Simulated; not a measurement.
Gas-phase electronic energies from the program, PBE0-D4/def2-TZVP geometries. CCSD(T)/CBS is the MP2 limit (def2-TZVPP, def2-QZVPP) plus CCSD(T) − MP2 in def2-TZVPP, frozen cores. This one scheme is used for every species. DFT in def2-TZVPP. HSE06 is defined as in plane-wave codes. Each species was taken in one conformer, which may not be the lowest.

Consider the ligand exchange at a B–C bond: `BC(Cl)BN` + `N=CO` → `NB/N=C/O` + `BCCl`.

```
           level  ΔE (kcal/mol)
       r2SCAN-D4          -13.6
      r2SCANh-D4          -13.7
        HSE06-D4          -13.2
            PBE0          -13.8
         r2SCANh          -13.9
         r2SCAN0          -14.2
CCSD(T)/def2-SVP          -12.8
  MP2/def2-QZVPP          -13.2
```

(1) What does CCSD(T)/CBS give? (An estimate is asked.)

Largest T1 diagnostic among the species: 0.015.

## Answers

(1) The calculation gave: -12.7 kcal/mol. The listed levels differ from it by -0.9, -1.0, -0.5, -1.1, -1.2, -1.5, -0.1, -0.5 kcal/mol.

The D4 term adds +1.1 kcal/mol with B3LYP and +0.6 kcal/mol with PBE0; it sums over pairs of atoms, weighted by their polarisabilities, and B3LYP, whose exchange is more repulsive, gets the larger term. In def2-TZVPP, CCSD(T) changes the Hartree–Fock value by +4.9 kcal/mol (the triples alone add +0.5 kcal/mol) and MP2 changes it by +4.4 kcal/mol.

CCSD(T)/CBS has its own doubt, a few kJ/mol and more with outer-core shells, so smaller differences from it don't rank the levels.

B3LYP here is the variant with VWN-RPA as its local correlation; programs differ in this.

Wall times of runs on species here (6 to 11 atoms): PBE0-D4/def2-TZVPP single point (4 runs), 0.85 to 3.6 s each on 2 to 4 threads; r2SCANh-D4/def2-TZVPP single point (4 runs), 1.6 to 6.5 s each on 2 to 4 threads; PBE0-D4/def2-TZVP relaxation (4 runs), 8 to 37 s each on 2 to 4 threads; CCSD(T)/def2-QZVPP single point, 9.2 min on 2 threads. They ran on various Arm Neoverse and Intel Xeon processors. The hosts were shared with other jobs. The program was a development build.
